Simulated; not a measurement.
A set of 12 reactions (atomization), with CCSD(T)/CBS values in kJ/mol:

| reaction | ΔE |
| --- | --- |
| `C[Si](O)(F)S` → C• + F• + 5 H• + O• + S• + Si• | 3853.0 |
| `CN[Si](F)(F)Cl` → C• + Cl• + 2 F• + 4 H• + N• + Si• | 3980.1 |
| `c1ccc2cnccc2c1` → 9 C• + 7 H• + N• | 8476.5 |
| `CO[Si](N)(O)F` → C• + F• + 6 H• + N• + 2 O• + Si• | 4849.7 |
| `[AlH2][O][GaH][CH]=S` → Al• + C• + Ga• + 4 H• + O• + S• | 2868.7 |
| `NB(S)[SiH2]Br` → B• + Br• + 5 H• + N• + S• + Si• | 3341.5 |
| `C/C=[CH]/[GeH3]` → 3 C• + Ge• + 8 H• | 4359.5 |
| `C[Se][GeH2][Cl]` → C• + Cl• + Ge• + 5 H• + Se• | 2797.6 |
| `C=CC(C)=[Se]` → 4 C• + 6 H• + Se• | 4427.0 |
| `CBC[SiH2]F` → B• + 2 C• + F• + 8 H• + Si• | 4887.8 |
| `BN(CC)[Si](C)(C)C` → B• + 5 C• + 16 H• + N• + Si• | 9285.5 |
| `[NH2][Al]1[CH2]S[SiH]1Cl` → Al• + C• + Cl• + 5 H• + N• + S• + Si• | 3761.4 |

Gas-phase electronic energies from the program, PBE0-D4/def2-TZVP geometries. CCSD(T)/CBS is the MP2 limit (def2-TZVPP, def2-QZVPP) plus CCSD(T) − MP2 in def2-TZVPP, frozen cores. This one scheme is used for every species, atoms too. For atomizations the MP2-based limit and the directly extrapolated one differ by several kJ/mol either way, and by 10 to 25 for some Ge, Se and Sn compounds, so smaller differences from it don't rank the levels. Functionals use def2-TZVPP. B3LYP here is the variant with VWN-RPA as its local correlation; programs differ in this. HSE06 is defined as in plane-wave codes. No spin–orbit coupling; open shells (•) take unrestricted orbitals. Spin–orbit coupling would lower the free atoms: a little for Al, B, C, Cl, F, O, S, Si; clearly for Br, Ga, Ge, Se. Bonds to Br, Ga, Ge, Se are less sure, by a few kJ/mol each and by 10 to 20 or more in all where they break to atoms, as the def2 sets lack core-valence functions. Scalar relativity is left out up to krypton. Each species was taken in one conformer, which may not be the lowest. Close contacts that the SMILES don't draw, and that count in the energies: S···Al 2.77 Å in `[NH2][Al]1[CH2]S[SiH]1Cl`.

Task: Give the mean, mean absolute and largest difference (level minus CCSD(T)/CBS, kJ/mol) for: LDA (SPW92), revPBE-D4, B3LYP-D4, r2SCANh-D4, r2SCAN0-D4, HSE06-D4, ωB97M-V, B2PLYP, BLYP, r2SCAN, r2SCAN0, CCSD/def2-SVP, CCSD(T)/def2-TZVPP, HF/def2-QZVPP. (Best estimate.)

Result: The calculation gave: 
| level | mean | mean absolute | largest |
| --- | --- | --- | --- |
| LDA (SPW92) | 668.3 | 668.3 | 1452.2 |
| revPBE-D4 | -24.9 | 60.8 | 188.7 |
| B3LYP-D4 | -6.9 | 28.0 | 73.7 |
| r2SCANh-D4 | -12.9 | 22.3 | -65.8 |
| r2SCAN0-D4 | -53.4 | 53.4 | -122.6 |
| HSE06-D4 | 14.6 | 45.6 | 226.2 |
| ωB97M-V | 9.0 | 19.4 | 61.1 |
| B2PLYP | -53.6 | 53.6 | -81.0 |
| BLYP | -83.2 | 83.2 | -157.5 |
| r2SCAN | 7.7 | 20.0 | 98.7 |
| r2SCAN0 | -62.5 | 62.5 | -129.7 |
| CCSD/def2-SVP | -324.9 | 324.9 | -488.3 |
| CCSD(T)/def2-TZVPP | -123.2 | 123.2 | -209.8 |
| HF/def2-QZVPP | -1255.7 | 1255.7 | -2290.7 |

The largest T1 diagnostic in the set is 0.018, for Al• (customary mark 0.045).

CCSD(T)/CBS is a level of theory with its own doubt, and the functionals carry their triple-zeta basis error, so these figures describe this set and don't rank the functionals.

Wall times of runs on species here (9 to 24 atoms): revPBE-D4/def2-TZVPP single point (12 runs), 1.7 to 4.5 s each on 2 to 4 threads, plus one NVIDIA H100 GPU for 2 of the runs; PBE0-D4/def2-TZVPP single point (12 runs), 3 to 5.5 s each on 2 to 4 threads, plus one NVIDIA H100 GPU for 2 of the runs; r2SCANh-D4/def2-TZVPP single point (12 runs), 3.9 to 7 s each on 2 to 4 threads, plus one NVIDIA H100 GPU for 2 of the runs; B97M-V/def2-TZVPP single point (12 runs), 3.9 to 13 s each on 2 to 4 threads, plus one NVIDIA H100 GPU for 2 of the runs; PBE0-D4/def2-TZVP relaxation (12 runs), 14 to 80 s each on 2 to 4 threads, plus one NVIDIA H100 GPU for 2 of the runs; CCSD(T)/def2-TZVPP single point (12 runs), 19 s to 4.5 min each on 2 to 4 threads, plus one NVIDIA H100 GPU for 2 of the runs. They ran on various AMD EPYC, Arm Neoverse and Intel Xeon processors. The hosts and some GPUs were shared, so the times are rough. The program was a development build.
